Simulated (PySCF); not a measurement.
Geometry:
```json
{"atom": "F1", "x (Å)": "2.033", "y (Å)": "1.170", "z (Å)": "-0.863"}
{"atom": "C2", "x (Å)": "1.524", "y (Å)": "0.221", "z (Å)": "-0.009"}
{"atom": "C3", "x (Å)": "0.153", "y (Å)": "-0.166", "z (Å)": "-0.427"}
{"atom": "C4", "x (Å)": "-1.090", "y (Å)": "-0.341", "z (Å)": "0.384"}
{"atom": "C5", "x (Å)": "-1.060", "y (Å)": "0.667", "z (Å)": "-0.716"}
{"atom": "C6", "x (Å)": "-0.459", "y (Å)": "-0.174", "z (Å)": "-1.767"}
{"atom": "F7", "x (Å)": "-1.115", "y (Å)": "-1.274", "z (Å)": "-2.241"}
{"atom": "H8", "x (Å)": "1.501", "y (Å)": "0.636", "z (Å)": "1.015"}
{"atom": "H9", "x (Å)": "2.205", "y (Å)": "-0.647", "z (Å)": "-0.015"}
{"atom": "H10", "x (Å)": "-1.062", "y (Å)": "0.052", "z (Å)": "1.408"}
{"atom": "H11", "x (Å)": "-1.680", "y (Å)": "-1.257", "z (Å)": "0.264"}
{"atom": "H12", "x (Å)": "-1.198", "y (Å)": "1.748", "z (Å)": "-0.671"}
{"atom": "H13", "x (Å)": "0.094", "y (Å)": "0.328", "z (Å)": "-2.569"}
```

Geometry: PBE0-D3(BJ)/def2-SVP; GIAO shifts from PySCF 2.14.0 with density-fitted response routines, gas phase, non-relativistic, averaged over equivalent atoms.

At PBE/pcSseg-1 (149 basis functions, 17 s wall time on 1 thread of an Arm Neoverse V2, shared host):
```json
{"atoms": "F7", "δ (ppm)": "-254.3"}
{"atoms": "F1", "δ (ppm)": "-261.9"}
{"atoms": "C6", "δ (ppm)": "92.5"}
{"atoms": "C2", "δ (ppm)": "84.2"}
{"atoms": "C4", "δ (ppm)": "31.2"}
{"atoms": "C3", "δ (ppm)": "26.2"}
{"atoms": "C5", "δ (ppm)": "19.0"}
{"atoms": "H9", "δ (ppm)": "5.57"}
{"atoms": "H13", "δ (ppm)": "5.37"}
{"atoms": "H8", "δ (ppm)": "4.33"}
{"atoms": "H11", "δ (ppm)": "2.16"}
{"atoms": "H12", "δ (ppm)": "1.89"}
{"atoms": "H10", "δ (ppm)": "1.61"}
```

Scale: CFCl3 for 19F (σ = 144.73 ppm); 13C (σ = 180.03 ppm), 1H (σ = 31.20 ppm) against TMS (reference shieldings calculated alike).

**Question.** Predict the values at PBE0/IGLO-III on the same geometry.

**Answer.** 
```
atoms  δ at PBE0/IGLO-III  change
   F7              -234.5   +19.8
   F1              -244.9   +17.0
   C6                91.6    -0.9
   C2                82.8    -1.4
   C4                30.7    -0.5
   C3                27.2    +1.0
   C5                18.6    -0.4
   H9                5.30   -0.27
  H13                5.44   +0.07
   H8                4.18   -0.15
  H11                2.12   -0.04
  H12                2.03   +0.14
  H10                1.76   +0.15
```

References, each an isolated molecule treated in the same way: 19F (174.63 ppm) against CFCl3; TMS for 13C (183.78 ppm), 1H (31.37 ppm).

The largest change is at F7 (fluorine on an sp3 carbon). Cost: 305 basis functions, 39 s wall time on 1 thread of an Arm Neoverse V2, shared host. The order of the carbon signals is the same at both levels.

Unscaled 19F shifts against computed CFCl3 carry errors that often reach 10 to 50 ppm.
